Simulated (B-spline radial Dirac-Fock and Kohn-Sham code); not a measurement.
Md: M4-N45N45 lines in intermediate coupling

System: atomic mendelevium, [Rn] 5f13 7s2.

Input file task.json (cfg lists n, l and occupation; rrms is the nuclear radius in fm):

```json
{"items": [{
  "Z": 101,
  "q": 0,
  "cfg": [[1, 0, 2], [2, 0, 2], [2, 1, 6], [3, 0, 2], [3, 1, 6], [3, 2, 10], [4, 0, 2], [4, 1, 6], [4, 2, 10], [4, 3, 14], [5, 0, 2], [5, 1, 6], [5, 2, 10], [5, 3, 13], [6, 0, 2], [6, 1, 6], [7, 0, 2]],
  "A": 258,
  "rrms": 5.8921,
  "do": ["binding", "quiet", "double"]
}]}
```

Launch: `python xray_run.py task.json out`

The computed values come from a B-spline atomic structure program: Dirac-Fock energy differences between relaxed states, corrected for Breit and QED terms. The two-hole levels come from diagonalising the Coulomb interaction among the jj configurations; intensities are independent-particle Coulomb rates. Kinetic energies are from the vacuum level. The model has no electron correlation. Open outer shells are spectators and are not coupled to the holes.

```tsv
kinetic energy (eV)	J	leading jj holes (weight)	leading LS term (weight)
2619.3	0	N4N4 (1.00)	³P0 (0.54)
2632.9	2	N4N4 (1.00)	³F2 (0.63)
2697.6	4	N4N5 (1.00)	¹G4 (0.84)
2698.5	1	N4N5 (1.00)	³P1 (1.00)
2700.8	2	N4N5 (1.00)	³P2 (0.51)
2706.2	3	N4N5 (1.00)	³F3 (1.00)
2759.0	0	N5N5 (1.00)	¹S0 (0.54)
2770.4	2	N5N5 (1.00)	¹D2 (0.49)
2775.2	4	N5N5 (1.00)	³F4 (0.84)
```

The intensity is shared as follows: 2697.6 eV 28.7 %, 2632.9 eV 25.8 %, 2706.2 eV 14.3 %, 2700.8 eV 13.3 %, 2698.5 eV 8.9 %, 2619.3 eV 8.5 %, 2770.4 eV 0.4 %, 2775.2 eV 0.2 %, 2759.0 eV 0.1 %.

The strongest line, by its leading LS label ¹G4, lies at 2697.6 eV. The mean weight of the leading component is 1.00 in jj and 0.71 in LS coupling, so jj labels describe these levels better.
